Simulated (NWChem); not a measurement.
Molecule: BH$_{2}$OClF$_{2}$; SMILES of its parts FB(F)Cl.O

```xyz
7

B      0.2525     0.2376     0.0026
F      0.7261     0.7707     1.1648
F      0.7610     0.7752    -1.1420
Cl    -0.0594    -1.5371    -0.0030
O     -1.3690     0.9844    -0.0236
H     -1.3054     1.6212    -0.7671
H     -1.3774     1.5321     0.7900
```
Atoms are numbered in this order, from 1.

Computed with NWChem. All runs use the structure optimised with PBE-D3(BJ)/def2-SVP. Ions are spin-unrestricted doublets at the neutral geometry; other ion states weren't tried.

Task: Taking B3LYP/def2-TZVP as the yardstick, which of these has the fewest basis functions while keeping “vertical ionisation energy, ΔSCF (eV)” within 0.1 eV of it: B3LYP/def2-SVPD; B3LYP/STO-3G; B3LYP/def2-SVP?

Result: none of them.
| level | basis functions | vertical ionisation energy, ΔSCF (eV) | relative time (rough) |
|---|---|---|---|
| B3LYP/STO-3G | 31 | 8.82 | 1 |
| B3LYP/def2-SVP | 84 | 11.57 | 4 |
| B3LYP/def2-SVPD | 132 | 11.81 | 10 |
| B3LYP/def2-TZVP | 173 | 11.70 | 10 |

The yardstick is one finite set, not the basis-set limit.
